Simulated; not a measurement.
C$_{5}$H$_{5}$In, triplet, at the geometry of the source list (the spin is typed, not shown lowest) (all electrons, no relativity), with bond 10-5 at 1.4 times its length; the program with SC-NEVPT2/STO-3G, CASSCF(2,3).

The program was given this input:
Input:
```yaml
crystal:
  periodic: [false, false, false]
  atoms:
    - {symbol: In, position_ang: [1.51700000, 0.15580000, -1.53390000]}
    - {symbol: C, position_ang: [0.36560000, -1.04350000, 0.48170000]}
    - {symbol: C, position_ang: [-0.63640000, -0.89790000, -0.49170000]}
    - {symbol: C, position_ang: [-0.91460000, 0.47180000, -0.62790000]}
    - {symbol: C, position_ang: [-0.08520000, 1.17330000, 0.26260000]}
    - {symbol: C, position_ang: [0.70600000, 0.23700000, 0.94820000]}
    - {symbol: H, position_ang: [0.71730000, -1.97930000, 0.89070000]}
    - {symbol: H, position_ang: [-1.18230000, -1.70200000, -0.96410000]}
    - {symbol: H, position_ang: [-1.71350000, 0.89880000, -1.21650000]}
    - {symbol: H, position_ang: [-0.15898000, 2.65464000, 0.55898000]}
    - {symbol: H, position_ang: [1.36420000, 0.45460000, 1.77650000]}
basis:
  gaussian:
    orbitals: STO-3G
correlation: {method: sc_nevpt2, electrons: all, active_space: {window: {electrons: 2, orbitals: 3}}}
magnetization: {spin_polarized: false, initial_magnetization: 2}
```

The log (banner, timings and long lists left out):

```
Functional definition: HF
784 factors; integrals over basis functions are off by at most 5.2e-5 eV
mean field evaluation 1: about -159793.9838 eV, gradient 1.9e1 eV
mean field evaluation 2: about -159794.2970 eV, gradient 1.8e1 eV
mean field evaluation 4: about -159797.7615 eV, gradient 9.1e0 eV
mean field evaluation 8: about -159800.0879 eV, gradient 3.7e-1 eV
mean field evaluation 16: about -159800.0808 eV, gradient 1.8e-3 eV
mean field evaluation 32: about -159800.0813 eV, gradient 2.8e-2 eV
mean field evaluation 64: about -159800.0662 eV, gradient 7.9e-1 eV
mean field evaluation 96: about -159800.0628 eV, gradient 4.3e-3 eV
mean field -159800.08075601 eV, -5872.5446513984 hartree, gradient 3.3e-6 eV, S^2 2.000000; 7 other end points of the search recorded, 0 dependent functions left out
reference -159800.08075601 eV, -5872.5446513984 hartree; 43, 41 occupied and 14, 16 virtual orbitals, 784 factors
state -159800.08075601 eV, -5872.5446513984 hartree
state -159800.08075601 eV, -5872.5446513984 hartree; corrected -159808.79550938 eV, -5872.8649126776 hartree
state -159797.16017885 eV, -5872.4373221672 hartree
state -159797.16017885 eV, -5872.4373221672 hartree; corrected -159805.49191720 eV, -5872.7435079042 hartree
state -159800.08075601 eV, -5872.5446513984 hartree; corrected -159808.79550938 eV, -5872.8649126776 hartree
WARN: 1 active orbitals are nearly empty or full. The corrections depend on them more than the energy does, and are more stable in an active space without them
Total energy: -159808.79550938 eV, -5872.8649126776 hartree
```
